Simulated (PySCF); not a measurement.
C₂H₆BFS₂ (SMILES CSB(F)SC), singlet, at a GFN2-xTB geometry. Base run: PBE/6-31G in PySCF.

Here is a job for PySCF.
```python
from pyscf import gto, scf, dft, solvent

mol = gto.M(
    atom='''
B     0.24373563    0.45839347    0.27642896
F     0.40069658    1.75039466    0.54445753
S    -0.98575872   -0.01398388   -0.95784225
C    -1.63970391    1.61963906   -1.43824492
H    -2.08212509    2.09869035   -0.57088229
H    -2.39204665    1.43886354   -2.19815421
H    -0.83351821    2.22662323   -1.83716652
S     1.26160712   -0.72409701    1.15794465
C     0.69008222   -2.31189081    0.45880192
H    -0.37144453   -2.42962904    0.64926711
H     1.25517386   -3.09065017    0.95836212
H     0.88316890   -2.32661226   -0.60866910
''',
    basis='6-31g',
    verbose=4,
)

mf = dft.RKS(mol)
mf.xc = 'pbe'
mf.kernel()
mf.analyze()
```

Each row names what was changed in the base input (with any setting that the change needs).

```json
[
 {"change": "base", "ΔE vs base (kcal/mol)": "0.000", "dipole (D)": "1.79", "HOMO-LUMO gap (eV)": "5.11"},
 {"change": "model = C-PCM; solvent = dimethylsulfoxide", "ΔE vs base (kcal/mol)": "-4.28", "dipole (D)": "2.27", "HOMO-LUMO gap (eV)": "5.11"},
 {"change": "model = IEF-PCM; solvent = dimethylsulfoxide", "ΔE vs base (kcal/mol)": "-4.24", "dipole (D)": "2.27", "HOMO-LUMO gap (eV)": "5.11"},
 {"change": "model = IEF-PCM; solvent = dimethylsulfoxide; vdw_scale = 1.1", "ΔE vs base (kcal/mol)": "-5.84", "dipole (D)": "2.34", "HOMO-LUMO gap (eV)": "5.12"},
 {"change": "model = COSMO; solvent = dimethylsulfoxide", "ΔE vs base (kcal/mol)": "-4.23", "dipole (D)": "2.26", "HOMO-LUMO gap (eV)": "5.11"},
 {"change": "model = IEF-PCM; solvent = dichloromethane", "ΔE vs base (kcal/mol)": "(withheld)", "dipole (D)": "(withheld)", "HOMO-LUMO gap (eV)": "5.11"},
 {"change": "model = IEF-PCM; solvent = dimethylsulfoxide; vdw_scale = 1.0", "ΔE vs base (kcal/mol)": "-8.19", "dipole (D)": "2.42", "HOMO-LUMO gap (eV)": "5.12"},
 {"change": "model = ddCOSMO; solvent = dimethylsulfoxide", "ΔE vs base (kcal/mol)": "(withheld)", "dipole (D)": "(withheld)", "HOMO-LUMO gap (eV)": "5.12"},
 {"change": "model = IEF-PCM; solvent = dimethylsulfoxide; vdw_scale = 1.4", "ΔE vs base (kcal/mol)": "(withheld)", "dipole (D)": "(withheld)", "HOMO-LUMO gap (eV)": "(withheld)"},
 {"change": "model = IEF-PCM; solvent = dimethylsulfoxide; r_probe = 0.5", "ΔE vs base (kcal/mol)": "-1.65", "dipole (D)": "2.09", "HOMO-LUMO gap (eV)": "5.11"},
 {"change": "model = IEF-PCM; solvent = dimethylsulfoxide; lebedev_order = 41", "ΔE vs base (kcal/mol)": "-4.26", "dipole (D)": "2.27", "HOMO-LUMO gap (eV)": "5.11"},
 {"change": "model = SS(V)PE; solvent = dimethylsulfoxide", "ΔE vs base (kcal/mol)": "-4.21", "dipole (D)": "2.26", "HOMO-LUMO gap (eV)": "5.11"}
]
```

Q: What belongs in the gaps?

A: 
- model = IEF-PCM; solvent = dichloromethane, ΔE vs base (kcal/mol): -3.66
- model = IEF-PCM; solvent = dichloromethane, dipole (D): 2.20
- model = ddCOSMO; solvent = dimethylsulfoxide, ΔE vs base (kcal/mol): -3.01
- model = ddCOSMO; solvent = dimethylsulfoxide, dipole (D): 2.18
- model = IEF-PCM; solvent = dimethylsulfoxide; vdw_scale = 1.4, ΔE vs base (kcal/mol): -2.35
- model = IEF-PCM; solvent = dimethylsulfoxide; vdw_scale = 1.4, dipole (D): 2.15
- model = IEF-PCM; solvent = dimethylsulfoxide; vdw_scale = 1.4, HOMO-LUMO gap (eV): 5.10

The base is the gas phase, so ΔE is the electrostatic part of solvation at a fixed geometry, without cavity and dispersion terms.
